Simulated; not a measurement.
Reactions of `FB(CCl)[SiH2]S`.

Program: an electronic-structure code. Geometries: PBE0-D4/def2-TZVP. ΔE: electronic, gas phase. CCSD(T)/CBS is the MP2 limit (def2-TZVPP, def2-QZVPP) plus CCSD(T) − MP2 in def2-TZVPP, frozen cores. This one scheme is used for every species, atoms too. No spin–orbit coupling; open shells (•) take unrestricted orbitals. Spin–orbit coupling would lower the free atoms: a little for B, C, Cl, F, S, Si. Each species was taken in one conformer, which may not be the lowest. Close contacts that the SMILES don't draw, and that count in the energies: Cl···B 2.14 Å in `S[SiH2]BCCl`; S···B 2.11 Å in `BCS[SiH](F)Cl`.

Order these by ΔE at CCSD(T)/CBS, lowest first. (Estimate.)
A. `FB(CCl)[SiH2]S` + `C[SiH](F)Cl` → `FB(Cl)CCl` + `C[SiH](F)[SiH2]S`
B. `FB(CCl)[SiH2]S` + H₂O → `OB(F)[SiH2]S` + `CCl`
C. `FB(CCl)[SiH2]S` + ethanol → `CB(F)CCl` + `OC[SiH2]S`
D. `FB(CCl)[SiH2]S` → `BCS[SiH](F)Cl`
E. `FB(CCl)[SiH2]S` + HCl → `FB(Cl)CCl` + `[SiH3]S`
F. `FB(CCl)[SiH2]S` + H₂ → `FB[SiH2]S` + `CCl`
G. `FB(CCl)[SiH2]S` + `CC(O)(O)F` → `S[SiH2]BCCl` + `OC(O)(F)CF`
H. `FB(CCl)[SiH2]S` → B• + C• + Cl• + F• + 5 H• + S• + Si•

D (-154.7 kJ/mol), B (-138.5 kJ/mol), E (-105.7 kJ/mol), C (-50.8 kJ/mol), F (-3.9 kJ/mol), A (+13.5 kJ/mol), G (+218.6 kJ/mol), H (+3827.5 kJ/mol).

Largest T1 diagnostic: 0.014, for B•.

Wall times of runs on species here (2 to 11 atoms): CCSD(T)/def2-QZVPP single point (4 runs), 0.15 to 28 s each on 2 threads; PBE0-D4/def2-TZVP vibrational analysis (12 runs), 0.15 s to 4.2 min each on 2 to 4 threads. The processor was Arm Neoverse V1 (where recorded). Some hosts were shared, so the times are rough. The program was a development build.
